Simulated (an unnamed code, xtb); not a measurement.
One start relaxed at several levels (xtb for GFN2-xTB, else the unnamed code in def2-TZVP; correlated levels with the program's default frozen cores; the unnamed code runs unrestricted): Zn(OH) (intended: SMILES [OH][Zn]), bond Zn1-O2 stretched by 0.9 A.

```xyz
3

Zn     0.6252    -1.9091    -0.1115
O      0.1046     0.7698    -0.0869
H     -0.7297     1.1392     0.1985
```
Charge 0, spin multiplicity 2.

Bonds are judged by distance (1.2 times the sum of covalent radii, 1.32 for bridging hydrogen, 1.5 where pieces are held stiffly; atoms across a flat four-ring of two O, N, S or halogen bridges, and doubly bridged s-block atoms, are not joined).

The multiplicity alone is fixed; the levels may sit in different spatial states.

```tsv
level	first stationary point	lowering from it (kcal/mol)	final structure	point group	O–Zn bonds (Å)	O–H bonds (Å)	lowest mode (cm⁻¹)	rough cost (core-s, shared machine)
GFN2-xTB	minimum	0.0	same bonds	Cs	1.822	0.956	369	-
HF	no bound minimum reached, the pieces drift apart (imaginary modes left, in cm⁻¹: 20i; the symmetry of the start may hold them in an orientation that does not bind)	0.0	separated HO + Zn (closest contact Zn···H 4.5 Å)	Cs	-	0.953	-	100
MP2	minimum	0.0	same bonds	Cs	1.802	0.964	608	100
CCSD(T)	minimum	0.0	same bonds	Cs	[?]	0.964	[?]	4000
```

Question: Estimate the withheld CCSD(T) entries.

Answer: 
- CCSD(T), O–Zn bonds (Å): 1.814
- CCSD(T), lowest mode (cm⁻¹): 597

The multiplicity was held at 2; other spin states were not compared, and one may lie lower.
GFN2-xTB: This xTB method has no spin polarisation; the multiplicity only sets the occupations.
HF: Another start of this set ends 25.7 kcal/mol lower at this level (the intended structure, SMILES [OH][Zn]; Cs).
HF: At the end point <S²> = 0.76.
HF: Which piece holds the spin is not read from the run.
HF: Distances between the pieces and their soft modes are only loosely converged.
MP2, CCSD(T): At the end point <S²> of the reference = 0.75.
MP2, CCSD(T): Frozen core orbitals: 6, fewer than the noble-gas cores hold.
